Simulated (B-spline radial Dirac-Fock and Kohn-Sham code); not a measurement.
Z = 102 (nobelium), transition energy 107 keV. The computed values come from a radial finite-basis atomic code: a Dirac-Hartree-Slater potential of the neutral atom with a Latter tail (no hole, which puts coefficients of high multipoles low close above an edge), finite nucleus with surface currents. The K shell is not open to conversion at this energy. Subshells that would emit electrons below 1 keV are left out.

Q: A pure transition shows α(L) = 104, L1/L2 = 8.75 and L1/L3 = 3.82. What is its multipolarity?
A. E4
B. M1
C. M2
D. E3
E. E2
F. E1
G. M3
H. M4

A: C. For comparison, α(L), L1/L2, L1/L3 are E1 0.105, 1.22, 1.65; E2 16.9, 0.0674, 0.123; E3 352, 0.0543, 0.123; E4 4100, 0.0466, 0.110; M1 8.15, 6.69, 284; M3 1580, 7.49, 0.524; M4 21200, 6.30, 0.189.
